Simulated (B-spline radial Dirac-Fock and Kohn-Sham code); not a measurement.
# Compton profile of Po⁴⁸⁺

System: the Po⁴⁸⁺ ion, [Ar] 3d10 4s2 4p6.

These are calculated numbers from a radial finite-basis atomic code; the model is the impulse approximation on Dirac-Fock densities. pz is in atomic units of momentum; subshell profiles are per electron, for a selection of subshells; open shells are spread over both j values by their weights.

| pz | J total | J 2s1/2 | J 3p1/2 | J 3d3/2 | J 4p3/2 |
| --- | --- | --- | --- | --- | --- |
| 3 | 1.313 | 0.0293 | 0.0378 | 0.0267 | 0.0682 |
| 4.2 | 1.162 | 0.0284 | 0.0371 | 0.0267 | 0.0548 |
| 5.9 | 0.9426 | 0.0266 | 0.0349 | 0.0265 | 0.0310 |
| 8.3 | 0.7240 | 0.0234 | 0.0290 | 0.0256 | 0.0108 |
| 12 | 0.5299 | 0.0177 | 0.0171 | 0.0217 | 0.00758 |
| 16 | 0.3564 | 0.0119 | 0.00721 | 0.0155 | 0.00460 |
| 23 | 0.1758 | 0.00488 | 0.00175 | 0.00637 | 0.000755 |
| 33 | 0.07797 | 0.00126 | 0.00144 | 0.00143 | 0.000523 |
| 46 | 0.03302 | 0.000740 | 0.000862 | 0.000220 | 0.000260 |
| 64 | 0.01315 | 0.000655 | 0.000286 | 2.37e-05 | 6.43e-05 |

Question: What is the peak value J(0), and which subshell contributes most to it?

Answer: J(0) = 1.489. The 4p3/2 subshell gives the largest part, 20 %.

Mean momentum ⟨p⟩ by subshell (a.u.): 1s1/2 94.3, 2s1/2 33.7, 2p1/2 44.0, 2p3/2 37.2, 3s1/2 17.3, 3p1/2 20.5, 3p3/2 18.5, 3d3/2 22.1, 3d5/2 21.5, 4s1/2 10.5, 4p1/2 11.8, 4p3/2 11.1.
